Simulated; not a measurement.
Isolated molecules relaxed with PBE0-D4/def2-TZVP; ΔE leaves out vibrations. CBS: MP2 limit from def2 TZ/QZ plus the TZ coupled-cluster correction, frozen cores. Functionals use def2-TZVPP. B3LYP here is the variant with VWN-RPA as its local correlation; programs differ in this. Scalar relativity is left out up to krypton. Each species was taken in one conformer, which may not be the lowest.

`[CH3][Zn][CH2]S` + `[F][ZnH]` → `[F][Zn][CH2]S` + `[CH3][ZnH]`  (formal exchange of groups at a C–Zn bond)

`[CH3][Zn][CH2]S`:

```xyz
10

C     1.660   -0.435    1.315
Zn    0.203   -0.356    0.040
C    -1.259   -0.171   -1.238
S    -1.656    1.595   -1.439
H     1.284   -0.481    2.340
H     2.280   -1.319    1.144
H     2.300    0.447    1.230
H    -2.164   -0.740   -1.021
H    -0.910   -0.484   -2.226
H    -1.737    1.944   -0.144
```

`[F][ZnH]`:

```xyz
3

F     0.996   -0.965   -0.928
Zn   -0.048    0.047    0.045
H    -0.948    0.918    0.883
```

`[F][Zn][CH2]S`:

```xyz
7

F     0.973    0.759    2.856
Zn    0.510    0.080    1.309
C    -0.011   -0.598   -0.413
S    -0.251    0.737   -1.621
H    -0.884   -1.250   -0.376
H     0.817   -1.189   -0.813
H    -1.154    1.461   -0.942
```

`[CH3][ZnH]`:

```xyz
6

C    -0.573    0.321    0.265
Zn    0.997   -0.559   -0.462
H    -1.239    0.660   -0.533
H    -1.140   -0.356    0.910
H    -0.293    1.194    0.861
H     2.246   -1.260   -1.041
```

Problem. Is it downhill or uphill in electronic energy at CCSD(T)/CBS, and by how much? (Best estimate.)

Solution. The program gave: Uphill: ΔE = +0.08 eV.

Problem. What do these levels give: PBE0-D4, B3LYP-D4, ωB97X-V, ωB97M-V, B2PLYP, B3LYP, MP2/def2-TZVPP, CCSD(T)/def2-TZVPP, HF/def2-QZVPP, MP2/def2-QZVPP, SCS-MP2/def2-QZVPP, CCSD/CBS(def2)? (An estimate is asked.)

Solution. The program gave: PBE0-D4 0.06, B3LYP-D4 0.06, ωB97X-V 0.07, ωB97M-V 0.07, B2PLYP 0.06, B3LYP 0.05, MP2/def2-TZVPP 0.08, CCSD(T)/def2-TZVPP 0.08, HF/def2-QZVPP 0.05, MP2/def2-QZVPP 0.08, SCS-MP2/def2-QZVPP 0.07, CCSD/CBS(def2) 0.07 eV.

Largest T1 diagnostic among the species: 0.018.

Wall times of runs on species here (3 to 10 atoms): PBE0-D4/def2-TZVPP single point (4 runs), 0.81 to 3.2 s each; B3LYP-D4/def2-TZVPP single point (4 runs), 1.2 to 4.1 s each; B97M-V/def2-TZVPP single point (3 runs), 2.1 to 8 s each; wB97M-V/def2-TZVPP single point (4 runs), 2.7 to 13 s each; PBE0-D4/def2-TZVP relaxation (4 runs), 3.7 to 22 s each; PBE0-D4/def2-TZVP vibrational analysis (3 runs), 9.5 to 78 s each. They ran on 2 to 4 threads of various AMD EPYC and Arm Neoverse processors (where recorded). Some hosts were shared, and the program was a development build.
